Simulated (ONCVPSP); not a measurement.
# Ranking ONCV potentials for At

All share these settings but for the change named:

ONCVPSP 4.0.1 input, shortened (lines: element, Z, core and valence counts, functional; n l f; lmax; l rc ep ncon nbas qcut; lloc lpopt rc5 dvloc0; l nproj debl; icmod fcfact rcfact), PBEsol, scalar-relativistic:

```
  At 85.00   10    5  -116133      upf
    1    0    2.00
    2    0    2.00
    2    1    6.00
    3    0    2.00
    3    1    6.00
    3    2   10.00
    4    0    2.00
    4    1    6.00
    4    2   10.00
    4    3   14.00
    5    0    2.00
    5    1    6.00
    5    2   10.00
    6    0    2.00
    6    1    3.00
    2
    0    1.40    0.00    5   10   10.40
    1    1.55    0.00    4    8    9.60
    2    1.40    0.00    4    9    8.90
    4    5    0.95    6.00
    0    2    1.90
    1    2    1.60
    2    3    2.70
    3    3.75    1.60
```

Test errors are all-electron minus pseudo excitation energies from the reference, over 5s2 5p6 5d10 6s2 6p5; 5s2 5p6 5d10 6s2 6p4; 5s2 5p6 5d10 6s2 6p2; 5s2 5p6 5d9 6s2 6p6. None of these files shows a bound ghost.

The base gives 22.6 meV.

Of 11 variants that were run, those that failed, showed a ghost or another fault, or gave nearly equal values are left out.

A variant can come out equal or close to the base, since the largest error may sit in a test that the change hardly touches while other tests move.

Rank these variants by their largest absolute test error, smallest first.
A. core correction Teter function, fcfact 3.75, rcfact 1.72
B. core correction none
C. s: qcut 8.6; p: qcut 7.9; d: qcut 7.4
D. core correction Teter function, fcfact 4.3, rcfact 1.6
E. d: qcut 8

B (14.3 meV), C (17.4 meV), E (20.4 meV), D (24.5 meV), A (33.2 meV).

Run times: 6 timed runs behind this took 5.8 to 7.9 s of wall time each (median 6.1 s), on one thread (processor not recorded).
